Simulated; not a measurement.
C3H7FOSi can be A, `C=C(F)O[SiH2]C`, or B, `C[Si]1(F)CCO1`.

Computed with an electronic-structure code on PBE0-D4/def2-TZVP structures; ΔE is electronic, products minus reactants. CBS: MP2 limit from def2 TZ/QZ plus the TZ coupled-cluster correction, frozen cores. Functionals use def2-TZVPP. One conformer a species, not always the lowest.

A:

Z-matrix (Å, degrees):
```
Si
O 1 1.678
C 1 1.855 2 111.7
H 1 1.481 2 102.4 3 119.7
H 1 1.484 2 109.3 3 -123.7
C 2 1.320 1 127.5 3 66.1
H 3 1.092 1 111.0 2 55.5
H 3 1.091 1 111.1 2 -65.4
H 3 1.094 1 109.8 2 174.9
F 6 1.345 2 112.2 1 -1.8
C 6 1.322 2 126.9 1 178.3
H 11 1.078 6 119.9 2 179.8
H 11 1.079 6 119.6 2 -0.3
```

B:

```xyz
13

C     0.560    0.140   -1.987
Si   -0.420   -0.285   -0.482
F    -1.517   -1.353   -0.939
C     0.337   -0.628    1.186
C    -0.477    0.622    1.585
O    -1.089    0.997    0.322
H     0.997   -0.756   -2.436
H     1.364    0.837   -1.743
H    -0.086    0.609   -2.733
H     0.033   -1.544    1.690
H     1.416   -0.504    1.277
H     0.141    1.448    1.943
H    -1.259    0.415    2.319
```

Task: Which is lower in electronic energy at CCSD(T)/CBS, and by how much? (Best estimate.)

Result: The calculation gave: B, by 58.7 kcal/mol.

Task: Give E(B) − E(A) in kcal/mol with CCSD(T)/def2-TZVPP, PBE-D4, CCSD/def2-TZVPP, MP2/def2-TZVPP, B2PLYP, PBE0-D4, r2SCAN-D4. (Estimate.)

Result: The calculation gave: CCSD(T)/def2-TZVPP -57.3, PBE-D4 -53.9, CCSD/def2-TZVPP -57.6, MP2/def2-TZVPP -61.0, B2PLYP -55.3, PBE0-D4 -56.9, r2SCAN-D4 -55.4. None reverses the order clearly.

Largest T1 diagnostic: 0.012.

In def2-TZVPP, CCSD(T) changes the Hartree–Fock value by −5.4 kcal/mol (the triples alone add +0.3 kcal/mol) and MP2 changes it by −9.0 kcal/mol. From PBE to PBE0 (25 % exact exchange), in def2-TZVPP and without D4, E(B) − E(A) moves by −3.1 kcal/mol.

Wall-clock times of runs on species here (13 atoms): PBE0-D4/def2-TZVPP single point (2 runs), 2.2 to 2.4 s each; PBE-D4/def2-TZVPP single point (2 runs), 2 to 3.1 s each; r2SCAN-D4/def2-TZVPP single point (2 runs), 2.5 to 2.7 s each; CCSD(T)/def2-TZVPP single point (2 runs), 6 to 7.5 s each; PBE0-D4/def2-TZVP relaxation (2 runs), 12 to 15 s each. They ran on one NVIDIA H100 GPU, with 2 threads of AMD EPYC 7R13. The hosts and some GPUs were shared with other jobs. The program was a development build.
